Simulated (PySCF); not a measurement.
Job file and geometry (Å, from GFN2-xTB) of an NMR shielding run on `CCC[N](C)[GaH][F]`, C4H11FGaN, GIAO PBE0/pcSseg-1 NMR shielding, non-relativistic, gas phase (PySCF); density fitting, a coarse starting grid and PySCF grid level 2 are the driver's defaults:

```
$ OMP_NUM_THREADS=1 python probes_run.py task.json out

{"job": {"kind": "nmr", "xc": "PBE0", "basis": "pcSseg-1"}, "charge": 0, "multiplicity": 1}
C      1.888383     0.695161     0.734166
C      1.117264     1.011021    -0.539965
C      0.312340    -0.186257    -1.038401
N     -0.768103    -0.507511    -0.125859
C     -1.555280    -1.650395    -0.541859
Ga    -1.465096     0.528055     1.236129
F     -0.932132     2.068541     1.865882
H      2.604805    -0.105872     0.562765
H      1.198318     0.377087     1.525544
H      2.420633     1.576304     1.084754
H      1.810542     1.325256    -1.322624
H      0.419939     1.837368    -0.348968
H     -0.088055     0.034551    -2.041538
H      0.975654    -1.059239    -1.134340
H     -2.382032    -1.794962     0.161352
H     -1.970931    -1.513815    -1.548254
H     -0.944226    -2.560317    -0.544861
H     -2.650781    -0.068659     2.004421
```

Q: What does the program print?

A: 
```
coarse grid: 65752 points
cycle   1  E = -2237.5321742022  dE = -5.371e-02  |g| = 1.184e+00  |ddm| = 3.756e+00
cycle   2  E = -2237.2421830701  dE =  2.900e-01  |g| = 1.809e+00  |ddm| = 1.666e+00
cycle   3  E = -2237.6867314694  dE = -4.445e-01  |g| = 2.378e-01  |ddm| = 1.161e+00
cycle   4  E = -2237.6952855387  dE = -8.554e-03  |g| = 7.078e-02  |ddm| = 1.586e-01
cycle   5  E = -2237.6958977788  dE = -6.122e-04  |g| = 7.617e-03  |ddm| = 4.237e-02
cycle   6  E = -2237.6959059704  dE = -8.192e-06  |g| = 3.473e-03  |ddm| = 9.577e-03
cycle   7  E = -2237.6959083415  dE = -2.371e-06  |g| = 1.380e-03  |ddm| = 3.507e-03
final grid: 139816 points
cycle   8  E = -2237.6960223797  dE =  7.284e-07  |g| = 2.577e-03  |ddm| = 3.779e-03
cycle   9  E = -2237.6960189567  dE =  3.423e-06  |g| = 4.832e-03  |ddm| = 5.120e-03
cycle  10  E = -2237.6960237155  dE = -4.759e-06  |g| = 1.083e-04  |ddm| = 3.393e-03
cycle  11  E = -2237.6960237179  dE = -2.343e-09  |g| = 3.396e-05  |ddm| = 1.086e-04
cycle  12  E = -2237.6960237181  dE = -1.824e-10  |g| = 8.413e-06  |ddm| = 2.457e-05
converged SCF energy = -2237.6960237181

GIAO shielding tensors (ppm)
atom      isotropic    diamagn.    paramagn.     s11        s22        s33       span
  0 C      170.098     248.893     -78.795    156.866    170.339    183.088     26.222
  1 C      157.477     250.728     -93.251    148.212    155.950    168.268     20.056
  2 C      126.039     246.304    -120.265    109.897    116.845    151.375     41.478
  3 N      164.640     330.291    -165.650     66.469    172.104    255.348    188.879
  4 C      145.166     242.757     -97.590    119.364    133.003    183.132     63.769
  5 Ga    1442.615    2641.235   -1198.621   1260.296   1410.581   1656.966    396.669
  6 F      321.175     477.974    -156.799    211.110    366.387    386.028    174.919
  7 H       30.866      30.476       0.390     26.710     28.110     37.778     11.068
  8 H       30.057      32.494      -2.436     24.472     31.736     33.965      9.493
  9 H       30.272      29.189       1.083     26.231     27.173     37.412     11.181
 10 H       29.817      30.697      -0.880     24.644     27.883     36.924     12.280
 11 H       29.634      32.921      -3.287     26.206     29.629     33.067      6.861
 12 H       28.381      31.339      -2.958     24.015     26.854     34.273     10.258
 13 H       28.935      32.121      -3.186     24.866     27.423     34.517      9.651
 14 H       28.180      28.936      -0.756     23.099     27.536     33.904     10.805
 15 H       28.804      28.284       0.521     24.129     26.254     36.030     11.900
 16 H       28.848      28.913      -0.065     23.894     26.510     36.139     12.245
 17 H       26.640      28.750      -2.111     19.893     21.300     38.726     18.832
```

Relativistic effects, spin–orbit coupling among them, are left out; they matter for Ga and for the light atoms bonded to it.

Size and cost of the density-fitted run: 198 basis functions, 67 s wall time on 1 thread of an Arm Neoverse N1, shared host; peak memory 1 GiB.
